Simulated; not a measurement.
The gradient vanishes at this geometry of PtF2.

```xyz
3

Pt     0.0013     0.0330    -0.8236
F      1.4829    -0.0279     0.4138
F     -1.4843    -0.0052     0.4098
```
Charge 0, spin multiplicity 5.

Task: A frequency calculation with CAM-B3LYP/def2-TZVP with def2 ECPs, unrestricted follows. What does it show?

Result: Minimum. Vibrational wavenumbers (cm⁻¹): 136, 513, 579. At this level the state lies 383.9 kJ/mol above the end found at multiplicity 3. At this point <S²> = 6.01. Spin–orbit coupling is left out, which matters for heavy atoms.
